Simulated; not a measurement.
`CN[SiH2]BN` and `CN[SiH2][GaH2]` differ in one atom or group.

PBE0-D4/def2-TZVP geometries, multiplicity 1. Each molecule was computed in one conformer, which needn't be the lowest.

Scalar relativity is left out up to krypton.

```csv
property,`CN[SiH2]BN`
zero-point energy (PBE0-D4/def2-TZVP) / kJ/mol,295.3
LUMO energy (ωB97M-V/def2-TZVPP) / eV,1.40
HOMO energy (ωB97M-V/def2-TZVPP) / eV,-8.93
LUMO energy (PBE0/def2-TZVPP) / eV,-0.48
HOMO–LUMO gap (PBE/def2-TZVPP) / eV,3.87
size of the dipole moment (PBE/def2-TZVPP) / D,2.57
```

What does the change do to each property? (An estimate is asked.)

The calculation gave: 
```tsv
property	`CN[SiH2][GaH2]`	shift
zero-point energy (PBE0-D4/def2-TZVP) / kJ/mol	221.7	-73.6
LUMO energy (ωB97M-V/def2-TZVPP) / eV	-0.25	-1.65
HOMO energy (ωB97M-V/def2-TZVPP) / eV	-9.00	-0.07
LUMO energy (PBE0/def2-TZVPP) / eV	-1.97	-1.49
HOMO–LUMO gap (PBE/def2-TZVPP) / eV	2.64	-1.23
size of the dipole moment (PBE/def2-TZVPP) / D	1.32	-1.25
```

With PBE0 the HOMO falls by 0.12 eV and the LUMO falls by 1.49 eV, so the gap narrows by about 1.37 eV. PBE moves the HOMO by -0.14 eV and ωB97M-V by -0.07 eV. The zero-point energy changes by -73.6 kJ/mol with -6 modes. Dipoles are sizes alone; their direction can turn.

Positive LUMOs are unbound, so they and the gaps depend on the basis.

Wall-clock times of runs on species here (12 to 14 atoms): PBE0-D4/def2-TZVPP single point (2 runs), 2.4 to 4.7 s each on 2 to 4 threads; PBE0-D4/def2-TZVP vibrational analysis (2 runs), 1.7 to 2.5 min each on 2 to 4 threads, plus one NVIDIA H100 GPU for one of the runs. They ran on AMD EPYC 7R13 or Intel Xeon Platinum 8488C. The hosts and some GPUs were shared, so the times are rough. The program was a development build.
